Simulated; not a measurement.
The same substitution along the group Mg, Zn, Cd.

Isolated molecules relaxed with PBE0-D4/def2-TZVP; ΔE leaves out vibrations. CCSD(T)/CBS is the MP2 limit (def2-TZVPP, def2-QZVPP) plus CCSD(T) − MP2 in def2-TZVPP, frozen cores. def2 core potentials past Kr. For Cd, Mg outer-core shells are correlated without core-valence functions, which leaves a few kJ/mol of doubt a bond. Scalar relativity is left out up to krypton. Each species was taken in one conformer, which may not be the lowest.

```
                                                          reaction  CCSD(T)/CBS(def2) (kJ/mol)
`C[S][Mg][OH]` + `CO[SiH](N)Cl` → `CN[SiH](Cl)OC` + `[OH][Mg][SH]`                           ?
`C[S][Zn][OH]` + `CO[SiH](N)Cl` → `CN[SiH](Cl)OC` + `[OH][Zn][SH]`                          12
`C[S][Cd][OH]` + `CO[SiH](N)Cl` → `CN[SiH](Cl)OC` + `[OH][Cd][SH]`                          12
```

Fill in the missing values. (Best estimate.)

Computed: `C[S][Mg][OH]` + `CO[SiH](N)Cl` → `CN[SiH](Cl)OC` + `[OH][Mg][SH]`: +5.0 kJ/mol.

Largest T1 diagnostic: 0.016, for `[OH][Zn][SH]`.

Wall-clock times of runs on species here: PBE0-D4/def2-TZVP vibrational analysis (6 runs), 15 s to 2.7 min each. They ran on 2 to 4 threads of various AMD EPYC, Arm Neoverse and Intel Xeon processors (where recorded). Some shared hosts; development build.
